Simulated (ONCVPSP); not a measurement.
**Pseudopotential generation for I: ONCV, LDA (Perdew-Zunger), scalar-relativistic.**

* Element: I
* Generator: ONCVPSP 4.0.1
* Type: optimised norm-conserving Vanderbilt (ONCV)
* Functional: LDA (Perdew-Zunger)
* Relativity: scalar-relativistic
* Frozen core: [Kr]
* Valence charge: 17
* Reference configuration: 4d10 5s2 5p5
* Partial waves: 5s: rc 1.85 bohr, ncon 4, nbas 7, qcut 4.1 1/bohr, 2 projectors, debl 0.5 Ha; 5p: rc 1.95 bohr, ncon 5, nbas 9, qcut 4.1 1/bohr, 1 projector; 4d: rc 1.20 bohr, ncon 4, nbas 9, qcut 13 1/bohr, 3 projectors, debl 3.7 Ha
* Local potential: polynomial inside 0.80 bohr (lpopt 5, dvloc0 2 Ha)
* Core correction: Teter function, fcfact 3.5, rcfact 1.2

Question: Does the generator finish with these settings?

Answer: No. ONCVPSP 4.0.1 stopped with "ERROR pspot: first pseudo wave function has node, program will stop": the optimised pseudo-wave of the first projector has a node, so the radial equation cannot be inverted for a potential. It happened in the s channel.

The ONCVPSP run behind this lasted 0.19 s of wall time on one thread (processor not recorded).
